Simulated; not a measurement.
Rf4+, configuration [Rn] 5f14. Calculated with a radial shooting solver on a logarithmic mesh with Libxc functionals: scalar-relativistic Kohn-Sham, r2SCAN, spin-polarised, spherical densities, finite nucleus; meta-GGA in the generalised Kohn-Sham scheme; Fermi nuclear charge, rms radius 5.95 fm (estimated from 0.836 A^(1/3) + 0.57 fm).

Radial electron density D(r) = 4 pi r^2 rho(r):

```
   r/bohr * D(r) (the largest magnitude, 211, reaches the edge; | marks zero)
 0.001777 |                   *
 0.002371 |                         *
 0.003187 |                               *
 0.004251 |                                     *
  0.00567 |                                        *
 0.007562 |                                        *
  0.01017 |                                     *
  0.01356 |                                  *
  0.01809 |                                     *
  0.02412 |                                              *
  0.03243 |                                                      *
  0.04326 |                                                   *
  0.05769 |                                           *
  0.07695 |                                               *
   0.1035 |                                                      *
    0.138 |                                          *
    0.184 |                                   *
   0.2455 |                                        *
     0.33 |                           *
   0.4402 |               *
   0.5871 |              *
    0.783 |          *
    1.053 |     *
    1.404 |  *
    1.873 |*
    2.498 *
    3.358 *
    4.479 *
```

D(r) has 5 maxima, at r = 0.00650, 0.0351, 0.100, 0.240, 0.555 bohr, and minima at 0.0140, 0.0620, 0.173, 0.473 bohr, inside which lie 1.79, 10.61, 30.18, 62.94 electrons.

The run behind this took 0.3 s (wall time) on one thread (processor not recorded).
